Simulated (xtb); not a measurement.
Input for xtb:
```
$ xtb mol.xyz --gfn 1 --chrg 1 --gbsa chcl3 --json

# file mol.xyz
4

Si     0.00000000    -0.00000000    -0.00000000
H     -0.00225122     1.46487536    -0.01035909
H      1.26905148    -0.73079251    -0.03772063
H     -1.26680026    -0.73408285     0.04807972
```

Problem. Predict the partial charges in atom order from GFN1-xTB with GBSA(chcl3) (xtb).

Solution. Si1 0.72, H2 0.09, H3 0.09, H4 0.09

Problem. Predict the HOMO-LUMO gap from GFN1-xTB with GBSA(chcl3).

Solution. 4.87 eV
